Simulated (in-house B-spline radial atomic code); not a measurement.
Atomic self-consistent-field run: neutral mendelevium. Method: scalar-relativistic (X2C) OLYP, spin-polarised, spherical fractional occupations, Fermi nucleus of rms radius 5.89206 fm. Calculated with a radial B-spline atomic code at the basis-set limit.

Command:
```bash
python run_scf.py task.json out
```
Settings (nuclear radius in fm, mass in u):
```
Z                101
configuration    [Rn] 5f13 7s2
hamiltonian      x2c
method           optx,lyp
spin_polarised   True
nucleus          fermi
rms_radius       5.89206
atomic_mass      258.09843
speed_of_light   137.035999084
```

Output (hartree, bohr):
```
 radial grid: 76 intervals, B-splines of order 8, outer radius 50 bohr

 iter        energy (Eh)    residual
    1      -35671.221472    2.13e+00
    2      -35597.975294    7.61e-01
    3      -35658.467571    6.96e-01
    4      -35673.737036    1.56e-01
    5      -35673.945414    1.58e-01
    6      -35674.233654    6.84e-02
    7      -35674.481651    1.19e-02
    8      -35674.487238    1.80e-03
    9      -35674.487413    2.47e-04
   10      -35674.487417    2.59e-05
   11      -35674.487417    6.12e-06
   12      -35674.487417    4.95e-07

 total energy                    -35674.48742
 kinetic                           46321.3908
 electron-nucleus                 -94604.2625
 Hartree                           13202.5248
 exchange-correlation               -594.1404

 orbital      occ     eigenvalue          <r>       <r^2>       <1/r>       r_max
 1s up      1.000     -5344.5420    0.0108075 0.000172463     175.236     0.00565
 1s down    1.000     -5344.5420    0.0108075 0.000172463     175.236     0.00565
 2s up      1.000     -1036.7620    0.0483639  0.00285083     42.6658     0.04129
 2s down    1.000     -1036.7617    0.0483638  0.00285083     42.6659     0.04129
 2p up      3.000      -839.1664    0.0464911  0.00267353     28.2093     0.03555
 2p down    3.000      -839.1661    0.0464911  0.00267352     28.2093     0.03555
 3s up      1.000      -269.4007     0.127294   0.0187247     14.7447      0.1186
 3s down    1.000      -269.3949     0.127293   0.0187244     14.7449      0.1186
 3p up      3.000      -215.4584      0.13307   0.0206836      10.992      0.1229
 3p down    3.000      -215.4523     0.133069   0.0206832     10.9921      0.1229
 3d up      5.000      -171.2863     0.122951   0.0176683     9.74043      0.1014
 3d down    5.000      -171.2814      0.12295   0.0176679     9.74056      0.1014
 4s up      1.000       -72.1565     0.274537   0.0852853     6.15996      0.2633
 4s down    1.000       -72.1526      0.27454   0.0852864     6.15975      0.2633
 4p up      3.000       -54.4816     0.298278    0.101209     4.87582      0.2843
 4p down    3.000       -54.4781     0.298275    0.101206     4.87577      0.2843
 4d up      5.000       -37.8665     0.310084    0.110615     4.29418      0.2883
 4d down    5.000       -37.8626     0.310073    0.110604     4.29421      0.2883
 5s up      1.000       -16.6001     0.556574    0.346653     2.74716      0.5343
 5s down    1.000       -16.5830     0.556413    0.346457     2.74836      0.5342
 5p up      3.000       -10.8682     0.628744    0.444095     2.22076      0.5958
 5p down    3.000       -10.8473     0.628535    0.443815     2.22178      0.5956
 4f up      7.000       -21.7682     0.299528    0.104095     3.93367      0.2457
 4f down    7.000       -21.7623     0.299513     0.10408     3.93372      0.2457
 5d up      5.000        -5.1987     0.729862    0.605365     1.83524      0.6669
 5d down    5.000        -5.1749     0.729667    0.605109     1.83603      0.6667
 6s up      1.000        -2.2662      1.23024     1.69372     1.11667        1.12
 6s down    1.000        -2.2459      1.23225     1.69954     1.11446       1.121
 6p up      3.000        -0.9537      1.56773     2.78228    0.830132       1.364
 6p down    3.000        -0.9400      1.57325     2.80296    0.826847       1.366
 5f up      7.000        -0.2123      1.08179     1.46356     1.24993      0.8044
 5f down    6.000        -0.1901      1.08913     1.49118      1.2453      0.8043
 7s up      1.000        -0.1363      3.89768     17.5248    0.324292        3.19
 7s down    1.000        -0.1354      3.91304     17.6602    0.322851       3.205
```

Run time, properties included: 0.56 s on 1 thread of Arm Neoverse V1, on a shared host.

One-electron X2C: radii and densities carry no picture-change correction, so inner-shell <1/r> comes out high (for 1s by about 2 % at Z = 33, 5 % at 54, 10 % at 75, 30 % at 118) and <r> low.
